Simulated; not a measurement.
Reactions of CHF3S, SMILES `FC(F)(F)S`.

Calculated with an electronic-structure code (gas phase, PBE0-D4/def2-TZVP geometries, no zero-point term in ΔE). CCSD(T)/CBS is the MP2 limit (def2-TZVPP, def2-QZVPP) plus CCSD(T) − MP2 in def2-TZVPP, frozen cores. This one scheme is used for every species. Functionals use def2-TZVPP. No spin–orbit coupling; open shells (•) take unrestricted orbitals. Elements past krypton have def2 core potentials. For Sn outer-core shells are correlated without core-valence functions, which leaves a few kJ/mol of doubt a bond. Each species was taken in one conformer, which may not be the lowest.

```tsv
reaction	CCSD(T)/CBS(def2) (kJ/mol)
`FC(F)(F)S` + `OBF` → `FBOC(F)(F)F` + H₂S	?
`FC(F)(F)S` + `[SiH3]`• → `FC(F)(F)[S]`• + SiH₄	-3
`FC(F)(F)S` + `[OH][SnH2][F]` → `[F][SnH2][O]C(F)(F)F` + H₂S	-52
`FC(F)(F)S` + `[OH]`• → `FC(F)(F)[S]`• + H₂O	-126
```

(1) Fill in the missing values. (Best estimate.)

Largest T1 diagnostic: 0.015, for `[SiH3]`•.

Results:

(1) The program gave: `FC(F)(F)S` + `OBF` → `FBOC(F)(F)F` + H₂S: -15.5 kJ/mol.

Wall-clock times of runs on species here (2 to 9 atoms): PBE0-D4/def2-TZVPP single point (11 runs), 0.2 to 11 s each; PBE0-D4/def2-TZVP vibrational analysis (10 runs), 0.8 s to 1.9 min each. They ran on 2 to 4 threads of AMD EPYC 7R13 or Intel Xeon Platinum 8488C (where recorded). Some hosts were shared, and the program was a development build.
